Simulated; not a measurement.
Results of a calculation; reference values are marked as such.
Species: the manganese ion Mn3+. Configuration: [Ar] 3d4 (the NIST ground configuration).

Code: a radial shooting solver on a logarithmic mesh with Libxc functionals. Model: Dirac Kohn-Sham, BLYP, spin-unpolarised, spherical densities, finite nucleus; open shells are shared between the two j in proportion to 2j + 1; Fermi nuclear charge, rms radius 3.7057 fm.

Energy parts (eV):
part                      energy
total                 -31471.047
kinetic                31877.619
electron-nucleus      -74381.813
Hartree                12429.489
exchange-correlation   -1396.343

Orbitals (lengths in bohr, moments of r in powers of bohr; r(max) is where P^2 peaks; r(90%) holds 90 % of the orbital's charge):
1s1/2: occ. 2; eigenvalue (eV) -6467.398; r(90%) 0.109; r(max) 0.03986
2s1/2: occ. 2; eigenvalue (eV) -780.9833; r(90%) 0.433; r(max) 0.2326
2p1/2: occ. 2; eigenvalue (eV) -674.4132; r(90%) 0.402; r(max) 0.1866
2p3/2: occ. 4; eigenvalue (eV) -663.9728; r(90%) 0.407; r(max) 0.1890
3s1/2: occ. 2; eigenvalue (eV) -121.5923; r(90%) 1.26; r(max) 0.7334
3p1/2: occ. 2; eigenvalue (eV) -91.0235; r(90%) 1.36; r(max) 0.7427
3p3/2: occ. 4; eigenvalue (eV) -89.7089; r(90%) 1.37; r(max) 0.7496
3d3/2: occ. 1.6; eigenvalue (eV) -41.2701; r(90%) 1.76; r(max) 0.7368
3d5/2: occ. 2.4; eigenvalue (eV) -41.1287; r(90%) 1.76; r(max) 0.7390

The highest occupied level is 3d5/2 at -41.129 eV. For comparison, the ionisation energy in NIST's Atomic Spectra Database is 51.2 eV (semi-empirical). In exact Kohn-Sham theory the highest level is minus the ionisation energy, but local and semilocal functionals leave it too shallow, through self-interaction and a potential that decays too fast; potentials with the right tail come closer. The density falls to 0.001 e/bohr^3 at r = 2.79 bohr. Summed over all electrons, <r^2> = 13.38 bohr^2, which gives a Langevin (diamagnetic) susceptibility term of -10.6 x 10^-6 cm^3/mol. The electron density at the nucleus is 1.317e+04 e/bohr^3.

Beside tabulated values, note that spin-unpolarised runs miss the spin-polarisation part of the exchange energy of open shells.

Cost: the run behind this took 0.1 s (wall time) on one thread (processor not recorded).
